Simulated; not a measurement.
Er6+, configuration [Xe] 4f7 6s1 (not the ground configuration).

All-electron calculation, scalar-relativistic Kohn-Sham, BLYP, spin-polarised, spherical densities, finite nucleus; open shells are filled with parallel spins first (spin-orbit coupling, left out, can overturn this in heavy ions); Fermi nuclear charge, rms radius 5.2516 fm. Program: a radial shooting solver on a logarithmic mesh with Libxc functionals.

Energy parts (hartree):
part                       energy
total                 -13075.2787
kinetic                14175.7517
electron-nucleus      -31817.7838
Hartree                 4840.7766
exchange-correlation    -274.0233

Orbitals (lengths in bohr, moments of r in powers of bohr; <r^-3> diverges for s and p1/2):
orbital  occ.  eigenvalue (hartree)  <r^-3>      <r^2>
1s up       1             -2112.624       -  0.0005680
1s down     1             -2112.623       -  0.0005680
2s up       1             -358.7121       -   0.008838
2s down     1             -358.7073       -   0.008838
2p up       3             -317.8251   14320   0.007189
2p down     3             -317.8214   14320   0.007189
3s up       1             -84.11691       -    0.05812
3s down     1             -83.97362       -    0.05800
3p up       3             -71.67812    3079    0.05852
3p down     3             -71.53520    3088    0.05837
3d up       5             -56.06793   408.2    0.04886
3d down     5             -55.95823   409.5    0.04869
4s up       1             -20.30027       -     0.2861
4s down     1             -20.00912       -     0.2867
4p up       3             -16.16007   718.2     0.3215
4p down     3             -15.87631   714.6     0.3225
4d up       5             -10.60876   82.00     0.3726
4d down     5             -10.33333   81.30     0.3754
5s up       1              -5.41550       -      1.412
5s down     1              -5.30037       -      1.441
4f up       7              -4.45428   14.04     0.5033
5p up       3              -4.24457   134.6      1.768
4f down     0              -4.19115   13.73     0.5253
5p down     3              -4.15444   129.3      1.805
6s up       1              -2.21087       -      5.899
6s down     0              -2.15534       -      6.013

The highest occupied level is 6s up at -60.161 eV. The configuration is held as typed, so some empty levels lie below it. The electron density at the nucleus is 9.205e+05 e/bohr^3 (large components only). Summed over all electrons, <r^2> = 30.25 bohr^2, which gives a Langevin (diamagnetic) susceptibility term of -24 x 10^-6 cm^3/mol. Spin moment in Bohr magnetons: 8. The density falls to 0.001 e/bohr^3 at r = 3.43 bohr. The spin density at the nucleus is 144.5 e/bohr^3 (1s 0.5, 2s -1.9, 3s -27.9, 4s 9.8, 5s 20.5, 6s 143.6).

The run behind this needed 0.23 s (wall time) on one thread (processor not recorded).
